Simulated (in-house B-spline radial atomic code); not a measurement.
RPA and G0W0 for neutral francium, [Rn] 7s1, highest spin, as one setting changes: the highest l of the empty states. Start: Hartree-Fock. A dash marks a level of low quasi-particle weight. Computed with an all-electron radial atomic-structure program (B-spline basis): all electrons, scalar-relativistic (spin-free one-electron X2C), finite nucleus, each spin shell either full or empty, empty states to the listed l with an (l + 1/2)⁻⁴ tail; G0W0 by contour deformation at full frequency.

Without the two-electron picture change, the correlation of inner shells comes somewhat too large for so heavy an element.

RPA overbinds a lone outer s electron by self-correlation, and G0W0 tends to as well.

| highest l of the empty states | RPA summed (Eh) | RPA extrapolated (Eh) | G0W0 level (eV) |
| --- | --- | --- | --- |
| 5 | -6.2228 | -7.3354 | 7s up -4.201 |
| 6 | -6.6359 | -7.3452 | 7s up -4.201 |
| 7 | -6.862 | -7.3243 | 7s up -4.200 |
| 8 | ? | ? | ? |
| 9 | -7.0688 | -7.2772 | 7s up -4.200 |
| 10 | ? | ? | ? |
| 11 | -7.1476 | -7.2515 | 7s up -4.200 |

Question: What belongs in the row for 10?

Answer: RPA summed (Eh): -7.1167; RPA extrapolated (Eh): -7.2621; G0W0 level (eV): 7s up -4.200.

Question: What belongs in the row for 8?

Answer: RPA summed (Eh): -6.9916; RPA extrapolated (Eh): -7.2991; G0W0 level (eV): 7s up -4.200.

Time and hardware: 7 timed runs behind this took 14 to 26 s of wall time each (median 20 s), on one thread (processor not recorded).
